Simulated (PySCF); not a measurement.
Shifts of the heteroatoms

Bonds (- single, = double, # triple, : aromatic): C1=C2 1.329 Å, C2-C3 1.410 Å, C3#C4 1.210 Å, C4-Si5 1.847 Å, Si5-C6 1.899 Å. C1 carries H7, H8; C2 carries H9; Si5 carries H10, H11; C6 carries H12, H13, H14. H7 is cis to C3; H8 is trans to C3.

- geometry: GFN2-xTB
- NMR shieldings at PBE0/pcSseg-1/GIAO
- run in PySCF 2.14
- non-relativistic Hamiltonian, a single conformation, isolated molecule, fast rotation and ring inversion assumed for equivalent nuclei

Question: What are the 29Si shifts?

Answer: 
```csv
atoms,environment,σ (ppm),δ (ppm)
Si5,"silicon bonded to 2 C, 2 H",418.7,-64.2
```

Shieldings were converted by a linear fit to measured shifts: 29Si: δ = 279.94 − 0.822σ (rms 8.9 ppm, 72 shifts, 25.8 ppm with the 6 outliers that the fit left out vs TMS, solution or neat liquid). Occasional misses reach two or three times the rms, and more in compound classes unlike the fitted ones.

On a 500 MHz spectrometer 29Si resonates near 99.3 MHz, so 1 ppm is 99.3 Hz.

The PBE0/pcSseg-1 NMR shielding run behind this (14 atoms in its input) took 61 s (wall time) on one thread of Intel Xeon at 2.5 GHz, with a peak memory of 0.7 GiB. The host was shared with other jobs.
